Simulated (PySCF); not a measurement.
Compound: [Cu(NCMe)2]+, C₄H₆CuN₂ (charge +1 and singlet state).
Structure used (PBE0-D3(BJ)/def2-SVP), in Å, numbered top down from 1:
```
atom  x, y, z in Å
Cu1    0.0102   -0.0007    0.0018
N2     0.0143   -0.0064    1.8649
C3     0.0138   -0.0088    3.0190
C4     0.0125   -0.0119    4.4617
H5    -1.0231   -0.0554    4.8305
H6     0.4920    0.9054    4.8345
H7     0.5658   -0.8882    4.8308
N8     0.0045    0.0001   -1.8616
C9    -0.0031    0.0013   -3.0156
C10   -0.0122    0.0028   -4.4582
H11   -0.6328   -0.8281   -4.8254
H12    1.0144   -0.1163   -4.8353
H13   -0.4258    0.9540   -4.8249
```

Level of theory: PBE0-D3(BJ)/def2-SVP geometry optimisation, gas phase in PySCF.

Q: Which atoms are bound to Cu1, and at what distances?

A: 2 atoms: N2 1.863 Å, N8 1.863 Å. The nearest atom not counted as bound is C3, at 3.02 Å (others tie with it).

Q: What is the shape at Cu1?

A: Linear: angle 179.8°.

Q: What are the other bond lengths?

A: N2–C3, N8–C9 1.154 Å; C3–C4, C9–C10 1.443 Å; C4–H5 and 5 like bonds 1.100 Å.

Q: Give some angles away from the centre.

A: Cu1–N2–C3 179.8°, N2–C3–C4 180.0°.

Point group: near D3d, missed by 0.18 Å at most; the miss may be what the optimiser left on a soft mode (D3 holds within 0.08 Å). Charge +1, singlet. Not checked by PBE0-D3(BJ)/def2-SVP frequencies.

The PBE0-D3(BJ)/def2-SVP geometry optimisation behind this (13 atoms in its input) took 69 s of wall time on one thread of Intel Xeon 6975P-C, with a peak memory of 0.58 GiB. The host was shared, so the time is rough.
